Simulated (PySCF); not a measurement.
Calculation: PySCF 2.14.0 with PBE-D3(BJ)/def2-TZVP // PBE0-D3(BJ)/def2-TZVP. Isolated molecules, 0 K electronic values unless said otherwise. One relaxed conformer stands for a flexible species; it need not be the lowest. Delta-SCF ions had no search for a lower state. 

Reference species (SMILES): `[SiH](/C)=C\C` (neutral, multiplicity 1).

```json
{
  "LUMO": "-1.33 eV",
  "vertical ionisation energy (Delta-SCF)": "7.78 eV",
  "HOMO–LUMO gap": "3.53 eV",
  "HOMO": "-4.87 eV"
}
```

After one change: the LUMO falls by 0.54 eV; the vertical ionisation energy (Delta-SCF) rises by 0.40 eV; the HOMO–LUMO gap falls by 0.14 eV; the HOMO drops by 0.40 eV.

Question: Name the change that produced these shifts. The new species is one of these.
A) `CCC=[SiH2]` (C–C–C–Si torsion 119°)
B) `C=CC[SiH3]` (C–C–C–Si torsion 106°)
C) `C=[SiH]CC` (C–Si–C–C torsion 0°)
D) `C=C[SiH2]C` (C–C–Si–C torsion 120°)

Answer: A, `CCC=[SiH2]` (C–C–C–Si torsion 119°)
